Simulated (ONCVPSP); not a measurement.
## PBE ONCV dataset for ruthenium (Ru), scalar-relativistic all-electron reference.

ONCVPSP 4.0.1 was run on this input:

```
# ATOM AND REFERENCE CONFIGURATION
# atsym  z   nc   nv     iexc    psfile
  Ru 44.00    8    1        4      upf
#
#   n    l    f
    1    0    2.00
    2    0    2.00
    2    1    6.00
    3    0    2.00
    3    1    6.00
    3    2   10.00
    4    0    2.00
    4    1    6.00
    4    2    5.00
#
# PSEUDOPOTENTIAL AND OPTIMIZATION
# lmax
    2
#
#   l,   rc,      ep,       ncon, nbas, qcut
    0    1.30    0.37    3    6    5.80
    1    1.45    0.06    4    7    4.70
    2    1.35    0.00    4    8    8.40
#
# LOCAL POTENTIAL
# lloc, lpopt,  rc(5),   dvloc0
    4    5    1.30   -1.00
#
# VANDERBILT-KLEINMAN-BYLANDER PROJECTORs
# l, nproj, debl
    0    2    2.10
    1    2    1.50
    2    3    1.20
#
# MODEL CORE CHARGE
# icmod, fcfact, rcfact
    0    0.00    0.00
#
# LOG DERIVATIVE ANALYSIS
# epsh1, epsh2, depsh
   -3.00    5.00    0.02
#
# OUTPUT GRID
# rlmax, drl
    6.00    0.01
#
# TEST CONFIGURATIONS
# ncnf
    4
# nvcnf
#   n    l    f
    2
    4    2    7.00
    5    0    1.00
#
    1
    4    2    7.00
#
    1
    4    2    6.00
#
    2
    4    2    7.50
    5    0    0.50
#
```

Command:

```bash
oncvpsp.x < Ru.dat > Ru.out
```

Resulting log (shortened: citation, most of the input echo, consistency checks and plot data are left out):

```
ONCVPSP  (Optimized Norm-Conservinng Vanderbilt PSeudopotential)
scalar-relativistic version 4.0.1

#   n    l    f        energy (Ha)
    1    0    2.00    -8.0749913E+02
    2    0    2.00    -1.1722678E+02
    2    1    6.00    -1.0512441E+02
    3    0    2.00    -2.1718663E+01
    3    1    6.00    -1.7741562E+01
    3    2   10.00    -1.1344281E+01
    4    0    2.00    -4.0819607E+00
    4    1    6.00    -2.9665635E+00
    4    2    5.00    -1.3726643E+00

Reference configufation results
  iterations    23
  all-electron total energy (Ha)   -4.52869090D+03

Begin loop to  construct optimized pseudo wave functions
and semi-local pseudopoentials for all angular momenta

   Wellstate for l =  0  n =  7
     eigenvalue =   0.3700
     asymptotic potential =   0.8700
     half-point radius =  4.8347

   Wellstate for l =  0  n =  7
     eigenvalue =   2.4700
     asymptotic potential =   2.9700
     half-point radius =  2.6249

Calculating optimized projector #   1

 for l=   0

    Fraction of norm inside rc  0.019196
    Optimizing pswf for qcut=   5.80 a_B^-1,  ecut=  16.82 Ha
    Residual kinetic energy error=  1.07D-03 Ha
 ERROR pspot:  first pseudo wave function has node,          program will stop
 ERROR pspot: try changing psp parameters for this l
```

The run stopped because the optimised pseudo-wave of the first projector has a node, so the radial equation cannot be inverted for a potential.

The run took about 0.37 s on one core of a shared server CPU.
